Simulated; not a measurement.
Lr+, 102 electrons, occupied as [Rn] 5f13 7s2 7p1 (not the ground configuration). Calculated with a radial shooting solver on a logarithmic mesh with Libxc functionals: Dirac Kohn-Sham, BLYP, spin-unpolarised, spherical densities, point nucleus; open shells fill j = l - 1/2 first.

Normalised radial functions P(r) = r R(r) (large component), r in bohr:

```
   r/bohr * 6p3/2 (the largest magnitude, 0.849, reaches the edge; | marks zero)
 0.001799                             *
 0.002931                             *
 0.004775                             |*
 0.007779                             | *
  0.01267                             |   *
  0.02065                             |    *
  0.03363                             |    *
  0.05479                             *
  0.08925                     *       |
   0.1454                            *|
   0.2369                             |          *
   0.3859                      *      |
   0.6286                  *          |
    1.024                             |                     *
    1.668                             |                          *
    2.739                             |       *
    4.463                             |*
     7.27                             *
    11.84                             *
```

6p3/2: eigenvalue -39.060 eV, 4 radial nodes at r = 0.0541, 0.151, 0.339, 0.748 bohr, <r> = 1.54 bohr, 90 % of the charge inside 2.23 bohr.

The run behind this took 0.31 s of wall time on one thread (processor not recorded).
